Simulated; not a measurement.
Tb3+, 62 electrons, occupied as [Xe] 4f8. Calculated with a radial shooting solver on a logarithmic mesh with Libxc functionals: scalar-relativistic Kohn-Sham, BP86, spin-polarised, spherical densities, point nucleus; open shells are filled with parallel spins first (spin-orbit coupling, left out, can overturn this in heavy ions).

Unscreened Slater integrals over Kohn-Sham orbitals (hartree). They are taken over the spin-up orbitals. Empty in this configuration: 5d.

integral,value
"F0(4f,4f)",1.1380
"F2(4f,4f)",0.53656
"F4(4f,4f)",0.33574
"F6(4f,4f)",0.24127
"F0(4f,5p)",0.72265
"F2(4f,5p)",0.25075
"G2(4f,5p)",0.13037
"G4(4f,5p)",0.10092
"F0(4f,5s)",0.80805
"G3(4f,5s)",0.15230
"F0(4f,5d)",0.54543
"F2(4f,5d)",0.14192
"F4(4f,5d)",0.070353
"G1(4f,5d)",0.068118
"G3(4f,5d)",0.055223
"G5(4f,5d)",0.042077
"F0(5p,5p)",0.60340
"F2(5p,5p)",0.32616
"F0(5p,5s)",0.64377
"G1(5p,5s)",0.43146
"F0(5p,5d)",0.49321
"F2(5p,5d)",0.24179
"G1(5p,5d)",0.28453
"G3(5p,5d)",0.17628
"F0(5s,5s)",0.69623
"F0(5s,5d)",0.51203
"G2(5s,5d)",0.18108
"F0(5d,5d)",0.43103
"F2(5d,5d)",0.22767
"F4(5d,5d)",0.15135

Derived for the open shells (J is the average intra-shell exchange parameter used in DFT+U). 4f: F4/F2 = 0.626, F6/F2 = 0.450, J = (286 F2 + 195 F4 + 250 F6)/6435 = 0.04339 hartree.

The calculation behind this took 0.4 s of wall time on one thread (processor not recorded).
